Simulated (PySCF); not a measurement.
C$_{4}$H$_{5}$Si, charge +2, doublet, geometry from GFN2-xTB of the parent state (a state made from the parent by changing its charge; the spin is typed, not shown lowest).

Input for PySCF:
```python
from pyscf import gto, scf, dft

mol = gto.Mole()
mol.atom = '''
    C     0.445914   -1.251631   -0.250161
    C    -0.854273   -1.187022   -0.476427
    C    -1.450411    0.135479   -0.235507
    C    -0.612098    1.093081    0.176771
    Si    1.146253    0.395681    0.320147
    H    -1.481545   -1.999804   -0.810576
    H    -2.511765    0.272484   -0.397747
    H    -0.948085    2.096591    0.381372
    H     2.077680    0.986420   -0.636471
    H     1.641373    0.365331    1.693311
'''
mol.basis = 'sto-3g'
mol.charge = 2
mol.spin = 1
mol.verbose = 4
mol.build()

mf = dft.UKS(mol)
mf.xc = 'r2scan'
mf.kernel()
```

Problem. What HOMO energy does PySCF with R2SCAN/STO-3G give?

Solution. -19.43 eV

Problem. What is the computed Mulliken (on the basis functions themselves) charges in atom order (R2SCAN/STO-3G)?

Solution. C1 0.26, C2 -0.02, C3 0.08, C4 -0.05, Si5 0.81, H6 0.29, H7 0.26, H8 0.25, H9 0.06, H10 0.06

These values belong to the state on which the SCF converged, which isn't shown to be the lowest.
